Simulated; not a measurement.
`F[Si@H]1[GaH][C@@H]1[SiH3]` + `N[CH2][GeH3]` → `[SiH3]N[CH2][GeH3]` + `F[SiH]1[CH2][GaH]1` at 700 K and 1 bar (ligand exchange at the Si–C bond).

Isolated molecules relaxed with PBE0-D4/def2-TZVP; ΔE leaves out vibrations. CBS: MP2 limit from def2 TZ/QZ plus the TZ coupled-cluster correction, frozen cores. For Ga, Ge outer-core shells are correlated without core-valence functions, which leaves a few kJ/mol of doubt a bond. Scalar relativity is left out up to krypton. One conformer a species, not always the lowest.

```
                     species  CCSD(T)/CBS energy (Eh)  H − E (kJ/mol)  S (J/(mol·K))
`F[Si@H]1[GaH][C@@H]1[SiH3]`              -2643.56523           247.5          529.6
              `N[CH2][GeH3]`              -2173.05667           269.6          407.9
        `[SiH3]N[CH2][GeH3]`              -2463.35379           333.3          508.4
        `F[SiH]1[CH2][GaH]1`              -2353.27429           180.4          429.0
```

H − E and S are ideal-gas, rigid-rotor, harmonic terms from PBE0-D4/def2-TZVP, for one conformer and one mirror image of each species. 1 Eh = 2625.50 kJ/mol, R = 8.31446 J/(mol·K).

Question: By hand: ΔE, ΔH, ΔS and ΔG.

Answer: ΔE = (-2463.35379) + (-2353.27429) − (-2643.56523) − (-2173.05667) = -0.00618 Eh = -16.2 kJ/mol. Δ(H − E) = 333.3 + 180.4 − 247.5 − 269.6 = -3.4, so ΔH = -19.6 kJ/mol. ΔS = 508.4 + 429.0 − 529.6 − 407.9 = -0.1 J/(mol·K). ΔG = -19.6 − 700 × (-0.1)/1000 = -19.5 kJ/mol.

Question: By hand: the equilibrium constant, and the temperature at which ΔG would vanish if ΔH and ΔS stayed fixed.

Answer: log₁₀ K = −ΔG/(RT ln 10) = 1.5. ΔG = 0 at ΔH/ΔS = 196000 K, far beyond where these terms or the molecules hold.

The number of gas molecules stays the same, so ΔS is small and ΔH decides. A doubt of 5 kJ/mol in ΔE shifts log₁₀ K by 0.4 here. Other conformers and mirror images would add mixing entropy, several J/(mol·K) or more a flexible species. Modes under 60 cm⁻¹, often nearly free rotors, make the harmonic entropy too high. These are equilibria of isolated gas molecules and say nothing of rates. Largest T1 diagnostic: 0.014 (customary marks: 0.02 for closed shells, 0.045 for open ones).

Wall-clock times of runs on species here (8 to 13 atoms): PBE0-D4/def2-TZVP relaxation (4 runs), 21 s to 2 min each; PBE0-D4/def2-TZVP vibrational analysis (4 runs), 2 to 4.4 min each. They ran on 2 to 4 threads of various AMD EPYC, Arm Neoverse and Intel Xeon processors (where recorded). Some hosts were shared, so the times are rough. The program was a development build.
